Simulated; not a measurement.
Species: Sg8+. Configuration: [Xe] 4f14 5d10 5f12 6s1.5 6p6 7p0.5 (fractional occupations, a model configuration).

All-electron calculation, scalar-relativistic Kohn-Sham, LDA (Slater exchange, Perdew-Wang correlation), spin-polarised, spherical densities, point nucleus; open shells are filled with parallel spins first (spin-orbit coupling, left out, can overturn this in heavy ions). Program: a radial shooting solver on a logarithmic mesh with Libxc functionals.

Energy parts (Ry):
| part | energy |
|---|---|
| total | -80992.7187 |
| kinetic | 103682.1003 |
| electron-nucleus | -211934.5641 |
| Hartree | 28442.2322 |
| exchange-correlation | -1182.4870 |

Orbitals (lengths in bohr, moments of r in powers of bohr):
[
 {"orbital": "1s up", "occ.": "1", "eigenvalue (Ry)": "-12240.32", "<r>": "0.01082", "<r^4>": "8.676e-08"},
 {"orbital": "1s down", "occ.": "1", "eigenvalue (Ry)": "-12240.31", "<r>": "0.01082", "<r^4>": "8.676e-08"},
 {"orbital": "2s up", "occ.": "1", "eigenvalue (Ry)": "-2433.830", "<r>": "0.04542", "<r^4>": "0.00001098"},
 {"orbital": "2s down", "occ.": "1", "eigenvalue (Ry)": "-2433.824", "<r>": "0.04542", "<r^4>": "0.00001098"},
 {"orbital": "2p up", "occ.": "3", "eigenvalue (Ry)": "-1890.291", "<r>": "0.04467", "<r^4>": "0.00001218"},
 {"orbital": "2p down", "occ.": "3", "eigenvalue (Ry)": "-1890.286", "<r>": "0.04467", "<r^4>": "0.00001218"},
 {"orbital": "3s up", "occ.": "1", "eigenvalue (Ry)": "-648.1723", "<r>": "0.1181", "<r^4>": "0.0003889"},
 {"orbital": "3s down", "occ.": "1", "eigenvalue (Ry)": "-648.1375", "<r>": "0.1181", "<r^4>": "0.0003889"},
 {"orbital": "3p up", "occ.": "3", "eigenvalue (Ry)": "-502.1172", "<r>": "0.1263", "<r^4>": "0.0005386"},
 {"orbital": "3p down", "occ.": "3", "eigenvalue (Ry)": "-502.0799", "<r>": "0.1263", "<r^4>": "0.0005386"},
 {"orbital": "3d up", "occ.": "5", "eigenvalue (Ry)": "-404.6248", "<r>": "0.1160", "<r^4>": "0.0004273"},
 {"orbital": "3d down", "occ.": "5", "eigenvalue (Ry)": "-404.5933", "<r>": "0.1160", "<r^4>": "0.0004273"},
 {"orbital": "4s up", "occ.": "1", "eigenvalue (Ry)": "-185.4314", "<r>": "0.2525", "<r^4>": "0.007381"},
 {"orbital": "4s down", "occ.": "1", "eigenvalue (Ry)": "-185.4032", "<r>": "0.2525", "<r^4>": "0.007380"},
 {"orbital": "4p up", "occ.": "3", "eigenvalue (Ry)": "-138.1356", "<r>": "0.2798", "<r^4>": "0.01141"},
 {"orbital": "4p down", "occ.": "3", "eigenvalue (Ry)": "-138.1087", "<r>": "0.2797", "<r^4>": "0.01140"},
 {"orbital": "4d up", "occ.": "5", "eigenvalue (Ry)": "-101.0087", "<r>": "0.2888", "<r^4>": "0.01389"},
 {"orbital": "4d down", "occ.": "5", "eigenvalue (Ry)": "-100.9791", "<r>": "0.2887", "<r^4>": "0.01388"},
 {"orbital": "4f up", "occ.": "7", "eigenvalue (Ry)": "-64.94512", "<r>": "0.2762", "<r^4>": "0.01321"},
 {"orbital": "4f down", "occ.": "7", "eigenvalue (Ry)": "-64.90694", "<r>": "0.2761", "<r^4>": "0.01320"},
 {"orbital": "5s up", "occ.": "1", "eigenvalue (Ry)": "-51.95742", "<r>": "0.5037", "<r^4>": "0.1117"},
 {"orbital": "5s down", "occ.": "1", "eigenvalue (Ry)": "-51.86082", "<r>": "0.5034", "<r^4>": "0.1115"},
 {"orbital": "5p up", "occ.": "3", "eigenvalue (Ry)": "-36.43085", "<r>": "0.5775", "<r^4>": "0.1974"},
 {"orbital": "5p down", "occ.": "3", "eigenvalue (Ry)": "-36.31515", "<r>": "0.5772", "<r^4>": "0.1970"},
 {"orbital": "5d up", "occ.": "5", "eigenvalue (Ry)": "-23.22314", "<r>": "0.6561", "<r^4>": "0.3493"},
 {"orbital": "5d down", "occ.": "5", "eigenvalue (Ry)": "-23.09598", "<r>": "0.6558", "<r^4>": "0.3490"},
 {"orbital": "5f up", "occ.": "7", "eigenvalue (Ry)": "-10.98000", "<r>": "0.8119", "<r^4>": "0.9737"},
 {"orbital": "5f down", "occ.": "5", "eigenvalue (Ry)": "-10.85053", "<r>": "0.8129", "<r^4>": "0.9832"},
 {"orbital": "6s up", "occ.": "1", "eigenvalue (Ry)": "-15.18738", "<r>": "1.036", "<r^4>": "1.965"},
 {"orbital": "6s down", "occ.": "0.5", "eigenvalue (Ry)": "-15.07074", "<r>": "1.038", "<r^4>": "1.981"},
 {"orbital": "6p up", "occ.": "3", "eigenvalue (Ry)": "-10.96263", "<r>": "1.248", "<r^4>": "4.170"},
 {"orbital": "6p down", "occ.": "3", "eigenvalue (Ry)": "-10.87200", "<r>": "1.251", "<r^4>": "4.207"},
 {"orbital": "7p up", "occ.": "0.5", "eigenvalue (Ry)": "-5.22930", "<r>": "2.405", "<r^4>": "54.54"},
 {"orbital": "7p down", "occ.": "0", "eigenvalue (Ry)": "-5.14577", "<r>": "2.409", "<r^4>": "55.27"}
]

The highest occupied level is 7p up at -71.148 eV. Summed over all electrons, <r^2> = 35.46 bohr^2, which gives a Langevin (diamagnetic) susceptibility term of -28.1 x 10^-6 cm^3/mol. Spin moment in Bohr magnetons: 3.

Run time: the calculation behind this took 0.41 s on one thread (processor not recorded).
